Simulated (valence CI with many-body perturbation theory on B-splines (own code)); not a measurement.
# E1 transitions of Fl CI

Calculated by configuration interaction combined with many-body perturbation theory (CI+MBPT): four valence electrons over a frozen Dirac-Fock core [Ne], radial functions for each j: 11 s, 11 p, 9 d, 7 f, 5 g, 2 h, 1 i, with the one-electron correlation potential Σ1, the two-electron term Σ2, the three-electron term Σ3, Breit, model QED; selected CI, second order for the rest (own B-spline code, finite nucleus).

No measured spectrum was set against this ion. As an estimate, large intervals hold to a few tenths of a per cent, small ones and those within an open d or f shell to about a per cent. The start configuration was taken from a lighter ion of the sequence.

Lines 51 to 100 of 262 in falling wavelength, among levels below 607.14 Ry, chosen from the strongest by gf and those to the six lowest levels. Wavelengths and rates use the calculated energies. Electric multipoles are in the length gauge, E1 and E2 with the static RPA response of the core. Weak lines are less certain than strong ones. Lines between different terms over intervals too small for the method are left out, as are lines whose strength nearly cancels. The highest levels of a list are the least certain.

Levels are named by their leading jj configuration (3d3/2^4 stands for four electrons in 3d with j = 3/2), which in mixed levels can hold well under half, so a name can repeat and another be missing. Letters in brackets count levels of one name in rising energy.

```tsv
λ vac (Å)	Upper	Lower	A (s⁻¹)	S (a.u.)
14.03	(3s 3p1/2 3p3/2 3d5/2) J=2 [b]	(3s^2 3p3/2 3d3/2) J=2	2.96e+11	2.01e-03
13.89	(3s 3p1/2^2 3d5/2) J=2	(3s^2 3p1/2 3d3/2) J=1	5.38e+11	3.55e-03
13.78	(3s 3p1/2 3p3/2 3d5/2) J=4 [b]	(3s^2 3p3/2 3d3/2) J=3	2.38e+11	2.76e-03
13.42	(3s 3p1/2 3p3/2 3d5/2) J=3 [d]	(3s^2 3p3/2 3d3/2) J=2	2.15e+11	1.80e-03
13.23	(3s 3p1/2 3p3/2 3d5/2) J=1 [a]	(3s 3p1/2 3p3/2^2) J=1 [b]	5.44e+11	1.86e-03
12.89	(3s 3p1/2^2 3d5/2) J=3	(3s^2 3p1/2 3d3/2) J=2	6.42e+10	4.76e-04
12.69	(3s 3p1/2 3p3/2 3d5/2) J=2 [b]	(3s 3p1/2 3p3/2^2) J=2 [b]	1.13e+12	5.70e-03
12.57	(3s 3p1/2 3p3/2 3d5/2) J=1 [c]	(3s 3p1/2 3p3/2^2) J=1 [b]	1.20e+12	3.53e-03
12.57	(3s 3p1/2 3p3/2 3d5/2) J=3 [c]	(3s 3p1/2 3p3/2^2) J=2 [b]	6.54e+11	4.49e-03
12.54	(3s^2 3p3/2 3d5/2) J=2	(3s^2 3p3/2^2) J=2	2.49e+12	1.21e-02
12.54	(3s^2 3d3/2 3d5/2) J=3	(3s^2 3p3/2 3d3/2) J=2	3.46e+12	2.36e-02
12.54	(3s 3p1/2 3p3/2 3d5/2) J=0	(3s 3p1/2 3p3/2^2) J=1 [b]	3.61e+12	3.51e-03
12.53	(3s 3p1/2^2 3d5/2) J=2	(3s^2 3p1/2 3d3/2) J=2	3.87e+09	1.88e-05
12.51	(3s 3p1/2 3p3/2 3d5/2) J=1 [a]	(3s 3p1/2 3p3/2^2) J=0	1.14e+12	3.29e-03
12.46	(3s^2 3p1/2 3d5/2) J=2	(3s^2 3p1/2 3p3/2) J=2	4.54e+11	2.17e-03
12.44	(3s 3p1/2 3p3/2 3d5/2) J=3 [b]	(3s 3p1/2 3p3/2^2) J=3	2.64e+12	1.76e-02
12.42	(3s 3p1/2 3p3/2 3d5/2) J=2 [a]	(3s 3p1/2 3p3/2^2) J=2 [a]	2.44e+12	1.15e-02
12.40	(3s 3p1/2^2 3d5/2) J=2	(3s 3p1/2^2 3p3/2) J=1	2.46e+12	1.16e-02
12.39	(3s^2 3p1/2 3d5/2) J=3	(3s^2 3p1/2 3p3/2) J=2	3.50e+12	2.30e-02
12.35	(3s^2 3d3/2 3d5/2) J=2	(3s^2 3p3/2 3d3/2) J=2	1.44e+12	6.69e-03
12.35	(3s 3p1/2 3p3/2 3d5/2) J=2 [d]	(3s 3p1/2 3p3/2^2) J=1 [b]	4.34e+12	2.02e-02
12.34	(3s^2 3p3/2 3d5/2) J=1	(3s^2 3p3/2^2) J=0	3.79e+12	1.06e-02
12.33	(3s^2 3d3/2 3d5/2) J=2	(3s^2 3p3/2 3d3/2) J=1	2.60e+12	1.20e-02
12.33	(3s 3p1/2 3p3/2 3d5/2) J=4 [b]	(3s 3p1/2 3p3/2^2) J=3	2.40e+12	1.99e-02
12.30	(3s^2 3p1/2 3d5/2) J=2	(3s^2 3p1/2 3p3/2) J=1	3.58e+12	1.64e-02
12.29	(3s 3p1/2 3p3/2 3d5/2) J=2 [c]	(3s 3p1/2 3p3/2^2) J=1 [a]	3.69e+12	1.69e-02
12.28	(3s 3p1/2^2 3d5/2) J=3	(3s 3p1/2^2 3p3/2) J=2	3.35e+12	2.15e-02
12.25	(3s^2 3d3/2 3d5/2) J=3	(3s^2 3p3/2 3d3/2) J=3	4.85e+11	3.08e-03
12.25	(3s 3p1/2 3p3/2 3d5/2) J=1 [c]	(3s 3p1/2 3p3/2^2) J=1 [a]	2.45e+12	6.67e-03
12.24	(3s 3p1/2 3p3/2 3d5/2) J=2 [b]	(3s 3p1/2 3p3/2^2) J=3	7.05e+11	3.19e-03
12.23	(3s^2 3d3/2 3d5/2) J=1	(3s^2 3p3/2 3d3/2) J=0	1.96e+12	5.31e-03
12.23	(3s 3p1/2 3p3/2 3d5/2) J=3 [a]	(3s 3p1/2 3p3/2^2) J=2 [a]	5.07e+12	3.20e-02
12.23	(3s^2 3d3/2 3d5/2) J=1	(3s^2 3p3/2 3d3/2) J=1	1.79e+12	4.85e-03
12.21	(3s 3p1/2 3p3/2 3d5/2) J=2 [c]	(3s 3p1/2 3p3/2^2) J=2 [b]	1.18e+12	5.31e-03
12.20	(3s 3p1/2 3p3/2 3d5/2) J=1 [b]	(3s 3p1/2 3p3/2^2) J=0	2.19e+12	5.89e-03
12.18	(3s 3p1/2 3p3/2 3d5/2) J=3 [d]	(3s 3p1/2 3p3/2^2) J=2 [b]	4.11e+12	2.57e-02
12.17	(3s^2 3p3/2 3d5/2) J=3	(3s^2 3p3/2^2) J=2	6.52e+12	4.06e-02
12.11	(3s^2 3d3/2 3d5/2) J=4	(3s^2 3p3/2 3d3/2) J=3	3.62e+12	2.86e-02
12.11	(3s 3p1/2 3p3/2 3d5/2) J=4 [c]	(3s 3p1/2 3p3/2^2) J=3	3.21e+12	2.53e-02
12.02	(3s 3p1/2 3p3/2 3d5/2) J=3 [b]	(3s 3p1/2 3p3/2^2) J=2 [a]	3.74e+11	2.25e-03
11.95	(3s 3p1/2^2 3d5/2) J=2	(3s 3p1/2^2 3p3/2) J=2	4.70e+11	1.98e-03
11.77	(3s 3p1/2 3p3/2 3d5/2) J=3 [d]	(3s 3p1/2 3p3/2^2) J=3	2.53e+11	1.43e-03
11.74	(3s 3p1/2 3p3/2 3d5/2) J=3 [c]	(3s 3p1/2 3p3/2^2) J=2 [a]	5.44e+11	3.04e-03
4.188	(3s^2 3p3/2^2) J=2	(3s^2 3p1/2 3d3/2) J=2	2.72e+10	4.93e-06
4.174	(3s^2 3p3/2^2) J=2	(3s 3p1/2^2 3p3/2) J=1	2.66e+11	4.78e-05
4.125	(3s^2 3p3/2^2) J=0	(3s 3p1/2^2 3p3/2) J=1	2.69e+11	9.33e-06
4.122	(3s^2 3p3/2^2) J=2	(3s 3p1/2^2 3p3/2) J=2	9.99e+10	1.73e-05
3.442	(3s 3p1/2 3p3/2 3d3/2) J=2 [a]	(3s^2 3p1/2 3d3/2) J=2	4.00e+12	4.03e-04
3.437	(3s 3p1/2 3p3/2^2) J=2 [a]	(3s^2 3p1/2 3p3/2) J=2	3.39e+11	3.40e-05
3.434	(3s 3p1/2 3p3/2 3d5/2) J=2 [a]	(3s^2 3p1/2 3d5/2) J=2	2.21e+13	2.21e-03
```

The calculation behind this took 3.3 min of wall time on one thread of Arm Neoverse V2. The host was shared with other jobs, which can slow a run.
